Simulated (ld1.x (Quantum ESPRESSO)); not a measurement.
nitrogen (N): PAW pseudisation with LDA (PZ), scalar-relativistic reference atom.

The input file (ld1.x (Quantum ESPRESSO) 7.5):

```
&input
   title='N', zed=7., rel=1, dft='PZ', iswitch=3,
   config='[He] 2s2 2p3',
   nld=2, rlderiv=2.15, eminld=-3.0, emaxld=5.0, deld=0.02
 /
 &inputp
   pseudotype=3, lpaw=.true., tm=.true., lloc=-2, rcloc=0.65,
   nlcc=.true., new_core_ps=.true., rcore=0.45,
   which_augfun='GAUSS', rmatch_augfun=0.50,
   file_pseudopw='N.UPF', file_wfcaegen='ae.wfc', file_wfcncgen='nc.wfc', file_beta='beta', file_chi='chi', file_wfcusgen='us.wfc'
 /
4
2S  1  0   2.00   0.00  0.65  0.75  0.0
2S  1  0   0.00  -0.85  0.65  0.75  0.0
2P  2  1   3.00   0.00  1.80  1.95  0.0
2P  2  1   0.00  -0.05  1.80  1.95  0.0
 &test
   configts(1)='2s2 2p3'
 /
```

Command:

```bash
ld1.x < N.in > N.out
```

The program printed (shortened: banner, matrices, multipoles, cross overlaps and the repeated all-electron block are left out):

```
Program LD1 v.7.5
     --------------------------- All-electron run ----------------------------

     N
     scalar relativistic calculation

     atomic number is  7.00
     dft =PZ   lsd =0 sic =0 latt =0  beta=0.20 tr2=1.0E-14
     Exchange-correlation= PZ
                           (   1   1   0   0   0   0   0)
     mesh =1085 r(mesh) =  99.89202 a.u. xmin = -7.00 dx = 0.01250
     1 Ry =  13.60569312 eV, c = 137.03599908

     n l     nl                  e(Ry)          e(Ha)          e(eV)
     1 0     1S 1( 2.00)       -28.0417       -14.0208      -381.5264
     2 0     2S 1( 2.00)        -1.3541        -0.6770       -18.4230
     2 1     2P 1( 3.00)        -0.5323        -0.2661        -7.2419

     final scf error:  6.0E-15 reached in  17 iterations

     Etot =    -108.107674 Ry,     -54.053837 Ha,   -1470.879842 eV

     Ekin =     107.634480 Ry,      53.817240 Ha,    1464.441710 eV
     Encl =    -255.076837 Ry,    -127.538419 Ha,   -3470.497169 eV
     Eh   =      51.617137 Ry,      25.808569 Ha,     702.286933 eV
     Exc  =     -12.282455 Ry,      -6.141228 Ha,    -167.111315 eV

     normalization and overlap integrals

     s(1S/1S) =  1.000000  <r> =   0.2312  <r2> =    0.0723  r(max) =   0.1483
     s(2S/2S) =  1.000000  <r> =   1.3292  <r2> =    2.1490  r(max) =   1.0167
     s(2P/2P) =  1.000000  <r> =   1.4815  <r2> =    2.9062  r(max) =   0.9671

     ------------------------ End of All-electron run ------------------------

     --------------------- Generating PAW atomic setup --------------------

      Generating local potential from pseudized AE potential:
      Matching radius rcloc =   0.6500
      Enforcing V''(0)=0 (lloc=-2)

      Local pseudo, rcloc= 0.656 Estimated cut-off energy=    68.07 Ry

      Computing core charge for nlcc:

       r > 0.45 : true rho core
      Core charge pseudized with two Bessel functions
      Integrated core pseudo-charge :   1.13
      Wfc-us  2S rcutus= 0.744  Estimated cut-off energy=    74.40 Ry
      Wfc-us  2S rcutus= 0.744  Estimated cut-off energy=    75.01 Ry
      Wfc-us  2P rcutus= 1.972  Estimated cut-off energy=    20.41 Ry
      Wfc-us  2P rcutus= 1.972  Estimated cut-off energy=    24.95 Ry

     Required augmentation: GAUSS   radius:    0.500000
     Message from routine us2paw:
     GAUSS augmentation functions are ususally harder than BESSEL; use BESSEL instead unless you have discontinuity in local potential

     Estimated PAW energy =  -26.768578 Ryd

     ------------------- End of pseudopotential generation -------------------

     Computing logarithmic derivative in   2.13904
     Computing logarithmic derivative in   2.13904
     Computing the partial wave expansion
     R is outside the sphere for l=    0 j= 0.00
     R is outside the sphere for l=    0 j= 0.00
     R is outside the sphere for l=    1 j= 0.00
     R is outside the sphere for l=    1 j= 0.00

     ---------------------- Testing the pseudopotential ----------------------

     N
     scalar relativistic calculation

     atomic number is  7.00   valence charge is  5.00
     dft = SLA  PZ   NOGX NOGC   lsd =0 sic =0 latt =0  beta=0.20 tr2=1.0E-14
     mesh =1085 r(mesh) =  99.89202 xmin = -7.00 dx = 0.01250

     n l     nl             e AE (Ry)        e PS (Ry)    De AE-PS (Ry)
     1 0     2S   1( 2.00)       -1.35406       -1.35408        0.00002
     2 1     2P   1( 3.00)       -0.53227       -0.53227        0.00000

     eps = 2.1E-15  iter =  9

     Etot =    -108.107674 Ry,     -54.053837 Ha,   -1470.879842 eV
     Etotps =   -26.768613 Ry,     -13.384307 Ha,    -364.205537 eV

     Ekin =      20.494414 Ry,      10.247207 Ha,     278.840714 eV
     Encl =     -51.285685 Ry,     -25.642843 Ha,    -697.777296 eV
     Ehrt =      16.305111 Ry,       8.152556 Ha,     221.842338 eV
     Ecxc =     -12.282454 Ry,      -6.141227 Ha,    -167.111294 eV
     (Ecc =      -2.620300 Ry,      -1.310150 Ha,     -35.650995 eV)

     ---------------------- End of pseudopotential test ----------------------
```

Generation and configuration tests took about 2.1 s on one core of a shared server CPU.

Transferability test of the new file with ld1.x, input:

```
&input
   title='N', zed=7., rel=1, dft='PZ', iswitch=2,
   config='[He] 2s2 2p3'
 /
 &test
   file_pseudo='N.UPF', nconf=10,
   configts(1)='2s2 2p3',
   configts(2)='2s2 2p2',
   configts(3)='2s2 2p1',
   configts(4)='2s2 2p0',
   configts(5)='2s0 2p5',
   configts(6)='2s1 2p0',
   configts(7)='2s2 2p3.3',
   configts(8)='2s2 2p2.5',
   configts(9)='2s2 2p3', lsdts(9)=1,
   configts(10)='2s2 2p2', lsdts(10)=1
 /
```

```bash
ld1.x < N.test.in > N.test.out
```

Pseudopotential blocks of its output, shortened (energy terms left out; the distinct warnings before each block abridged to one line each):

```
     ---------------------- Testing the pseudopotential ----------------------

     n l     nl             e AE (Ry)        e PS (Ry)    De AE-PS (Ry)
     1 0     2S   1( 2.00)       -1.35406       -1.35408        0.00002
     2 1     2P   1( 3.00)       -0.53227       -0.53227        0.00000

     eps = 2.1E-15  iter =  9

     Etot =    -108.107674 Ry,     -54.053837 Ha,   -1470.879842 eV
     Etotps =   -26.768613 Ry,     -13.384307 Ha,    -364.205537 eV

     ---------------------- End of pseudopotential test ----------------------

          Warning: n=1, l=0 expected 0 nodes, found 1
     Warning: n=2, l=1 expected 0 nodes, found 1
     ---------------------- Testing the pseudopotential ----------------------

     n l     nl             e AE (Ry)        e PS (Ry)    De AE-PS (Ry)
     1 0     2S   1( 2.00)       -2.37034       -2.38970        0.01936  !
     2 1     2P   1( 2.00)       -1.53000       -1.50531       -0.02469  !

     eps = 5.1E-15  iter =173

     Etot =    -107.098414 Ry,     -53.549207 Ha,   -1457.148159 eV
     Etotps =   -25.768141 Ry,     -12.884070 Ha,    -350.593414 eV
     dEtot_ae =       1.009260 Ry
     dEtot_ps =       1.000473 Ry,   Delta E=       0.008788 Ry

     ---------------------- End of pseudopotential test ----------------------

          ---------------------- Testing the pseudopotential ----------------------

     n l     nl             e AE (Ry)        e PS (Ry)    De AE-PS (Ry)
     1 0     2S   1( 2.00)       -3.59359       -3.62576        0.03217  !
     2 1     2P   1( 1.00)       -2.76470       -2.71511       -0.04959  !

     eps = 2.3E-15  iter = 17

     Etot =    -104.969172 Ry,     -52.484586 Ha,   -1428.178337 eV
     Etotps =   -23.675686 Ry,     -11.837843 Ha,    -322.124123 eV
     dEtot_ae =       3.138503 Ry
     dEtot_ps =       3.092927 Ry,   Delta E=       0.045576 Ry

     ---------------------- End of pseudopotential test ----------------------
```

The test run then stopped with an error in new_paw_hamiltonian: “negative rho”.
